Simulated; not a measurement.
Isolated molecules relaxed with PBE0-D4/def2-TZVP; ΔE leaves out vibrations. CCSD(T)/CBS adds triple-zeta CCSD(T) − MP2 to the extrapolated MP2 energy (def2 sets, frozen cores). DFT in def2-TZVPP. For Ga outer-core shells are correlated without core-valence functions, which leaves a few kJ/mol of doubt a bond. Scalar relativity is left out up to krypton. Each species was taken in one conformer, which may not be the lowest.

Reaction (formal exchange of groups at a Ga–N bond): `CC[NH][GaH2]` + `[CH3][AlH][O][SiH3]` → `[CH3][AlH][O][SiH2][GaH2]` + `CCN`

```
                    species  revPBE-D4 energy (Eh)
             `CC[NH][GaH2]`            -2060.52682
      `[CH3][AlH][O][SiH3]`             -649.48500
`[CH3][AlH][O][SiH2][GaH2]`            -2574.79388
                      `CCN`             -135.20189
```

(1) Work out ΔE.

Largest T1 diagnostic among the species: 0.014.

## Answers

(1) ΔE = (-2574.79388) + (-135.20189) − (-2060.52682) − (-649.48500) = 0.01605 Eh = +42.1 kJ/mol. CCSD(T)/CBS gives +58.0 kJ/mol.

From BLYP to BHLYP (50 % exact exchange), in def2-TZVPP and without D4, ΔE moves by +3.2 kJ/mol. At CCSD(T), def2-SVP lies +12.9 kJ/mol from the extrapolated value and def2-TZVPP +1.5 kJ/mol.

Wall times of runs on species here: PBE0-D4/def2-TZVP vibrational analysis (4 runs), 47 s to 5.7 min each. They ran on 2 to 4 threads of AMD EPYC 7R13 or Intel Xeon at 2.5 GHz (where recorded), plus one NVIDIA H100 GPU for one of the runs. Some shared hosts and GPUs; development build.
